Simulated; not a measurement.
Reactions of `C#CCCCCC`.

Gas-phase electronic energies from the program, PBE0-D4/def2-TZVP geometries. CCSD(T)/CBS adds triple-zeta CCSD(T) − MP2 to the extrapolated MP2 energy (def2 sets, frozen cores). This one scheme is used for every species. Functionals use def2-TZVPP. Elements past krypton have def2 core potentials. For Sb outer-core shells are correlated without core-valence functions, which leaves a few kJ/mol of doubt a bond. Each species was taken in one conformer, which may not be the lowest.

```tsv
reaction	HF/CBS(def2) (eV)	PBE-D4 (eV)	CCSD(T)/CBS(def2) (eV)
`C#CCCCCC` + `CCCC` → `C#CCCCCCCC` + `CC`	0.04	0.03	0.02
`C#CCCCCC` + `CCCCCO` → `CCCCCCCCCCO` + `C#C`	0.46	0.38	0.25
`C#CCCCCC` + `CCCO` → `CCCCC(O)CC` + `C#CC`	-0.07	-0.13	-0.15
`C#CCCCCC` + HCl → `C#CCCCl` + `CCC`	0.07	0.16	0.23
`C#CCCCCC` + `O[SiH2]F` → `C#CO[SiH2]F` + `CCCCC`	0.80	0.81	0.96
`C#CCCCCC` + `[OH][SbH2]` → `C#C[O][SbH2]` + `CCCCC`	0.48	0.43	0.63
```

Largest T1 diagnostic: 0.015, for `C#C[O][SbH2]`.

Wall times of runs on species here: CCSD(T)/def2-TZVPP single point (18 runs), 0.25 s to 4.1 min each. They ran on 2 to 10 threads of various AMD EPYC, Arm Neoverse and Intel Xeon processors (where recorded), plus one NVIDIA H100 GPU for 7 of the runs. Some shared hosts and GPUs; development build.
